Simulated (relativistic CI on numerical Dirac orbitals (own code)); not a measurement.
**Level scheme of Sg39+**

Calculated at this level of theory: Dirac-Coulomb-Breit CI, separate exchange-only KLI orbitals for each configuration, model QED, unscaled Slater integrals (own radial code, finite nucleus).

Configuration list (outside the closed core [Kr] 4d10): 4f¹⁴5s²5p⁵, 4f¹⁴5s5p⁶, 4f¹⁴5s²5p⁴5d, 4f¹⁴5s²5p⁴5f, 4f¹⁴5s5p⁵5d, 4f¹⁴5s²5p⁴5g, 4f¹⁴5s5p⁵5f, 4f¹³5s²5p⁶, 4f¹⁴5s²5p³5d5f, 4f¹⁴5s5p⁵5g, 4f¹⁴5p⁶5d, 4f¹⁴5s²5p⁴6s, 4f¹⁴5s5p⁴5d², 4f¹⁴5s²5p⁴6p, 4f¹⁴5p⁶5f, 4f¹⁴5s²5p³5f6s, 4f¹⁴5p⁶6s, 4f¹⁴5s5p⁴5d6s, 4f¹⁴5s²5p⁴6d, 4f¹⁴5s5p⁵6s, 4f¹³5s²5p⁵5d, 4f¹⁴5s²5p³5f5g, 4f¹⁴5p⁶5g, 4f¹⁴5s5p⁴5d5g, 4f¹⁴5p⁵5d², 4f¹⁴5p⁴5d³, 4f¹⁴5p⁴5d²5f, 4f¹⁴5p⁴5d²5g, 4f¹⁴5s²5p³5d6s, 4f¹⁴5s²5p²5d²6s, 4f¹⁴5s²5p²5d5f6s, 4f¹⁴5s5p³5d²6s, 4f¹⁴5s²5p²5d5g6s, 4f¹⁴5s5p³5d5f6s, 4f¹⁴5s²5p³6s², 4f¹⁴5s²5p²5d6s², 4f¹⁴5s²5p²5f6s², 4f¹⁴5s5p³5d6s², 4f¹⁴5s²5p²5g6s², 4f¹⁴5s5p³5f6s². Double excitations out of closed p, d and f shells are left out; levels of such configurations are missing from the list, as are those of other unlisted configurations, and high levels can miss mixing partners. These lack a partner that the ground configuration has and come out too high: 4f¹³5s²5p⁶, 4f¹⁴5s²5p⁴6s, 4f¹⁴5s²5p⁴6p, 4f¹⁴5s²5p⁴6d, 4f¹³5s²5p⁵5d.

The lowest level is 4f¹⁴5s²5p⁵ ²P°3/2, with 100 % of that term; Hund's rules for 4f¹⁴5s²5p⁵ give ²P° with J = 3/2, in agreement.

```
No.  Configuration  Term    J   E (eV)    %  Next component (%)
  1     4f¹⁴5s²5p⁵   ²P°  3/2    0.000  100                    
  2      5p⁴(3P)5d    ⁴D  3/2  142.060   34               33 ²D
  3      5p⁴(3P)5d    ⁴D  5/2  144.616   37               24 ²F
  4      5p⁴(3P)5d    ⁴P  1/2  144.884   50               28 ²P
  5      5p⁴(3P)5d    ²F  7/2  146.149   36               29 ⁴F
  6      5p⁴(1S)5d    ²D  3/2  153.571   66               18 ⁴F
  7      5p⁴(1D)5d    ²F  7/2  173.257   49               41 ⁴D
  8      5p⁴(3P)5d    ⁴F  9/2  174.192   68               32 ²G
  9      5p⁴(3P)5d    ²P  1/2  177.514   58               23 ²S
 10     4f¹⁴5s²5p⁵   ²P°  1/2  178.562  100                    
 11      5p⁴(1S)5d    ²D  5/2  184.820   54               22 ⁴P
 12      5p⁴(3P)5d    ²P  3/2  189.936   41               33 ²D
 13      5p⁴(3P)5d    ²D  5/2  193.365   59               16 ⁴D
 14      4f¹⁴5s5p⁶    ²S  1/2  280.649   89   5 4f¹⁴5s²5p⁴5d ⁴P
 15      5p⁴(3P)5d    ⁴D  1/2  316.655   81               15 ²P
 16      5p⁴(3P)5d    ⁴F  3/2  320.651   33               33 ⁴D
 17      5p⁴(3P)5d    ⁴F  5/2  323.465   49               37 ²F
 18      5p⁴(1D)5d    ²G  7/2  324.478   59               25 ²F
 19      5p⁴(3P)5d    ²D  5/2  336.761   47               27 ²F
 20      5p⁴(1D)5d    ²S  1/2  337.074   34               30 ²P
 21      5p⁴(1D)5d    ²P  3/2  337.239   42               26 ²D
 22      5p⁴(3P)5d    ⁴D  7/2  349.588   45               38 ⁴F
 23      5p⁴(3P)5d    ²P  3/2  352.501   50               19 ⁴P
 24      5p⁴(3P)5d    ²F  5/2  354.033   46               19 ⁴P
 25      5p⁴(1D)5d    ²G  9/2  354.422   67               32 ⁴F
 26      5p⁴(1D)5d    ²D  5/2  356.429   52               30 ⁴P
 27      5p⁴(1D)5d    ²F  7/2  359.515   74               14 ⁴F
 28      5p⁴(1D)5f   ²F°  5/2  363.390   40              39 ⁴F°
 29      5p⁴(1D)5f   ²D°  3/2  364.751   40              34 ⁴D°
 30      5p⁴(3P)5f   ⁴F°  7/2  366.096   43              21 ²G°
```

Energies count from the lowest computed level; ° marks odd parity. Percentages are summed over parent terms; the parents shown are those of the largest component, closed shells are left out there.

The mean weight of the leading LS term, summed over parents, in these 30 levels is 55 %, and that of the leading jj configuration (from the same eigenvectors) 97 %, so jj coupling describes them better and the LS labels are nominal.

At this charge energies of transitions that change n are usually good to better than 1 %, and those within a shell (Δn = 0) to a few per cent.

LS names give the leading component of a level, which can be under half, so a name can repeat, a term be missing and a line seem to break the LS rules.

Timing: the run behind this took 12 s of wall time on one thread of Intel Xeon 6975P-C (Granite Rapids). The host was shared with other jobs, which can slow a run.
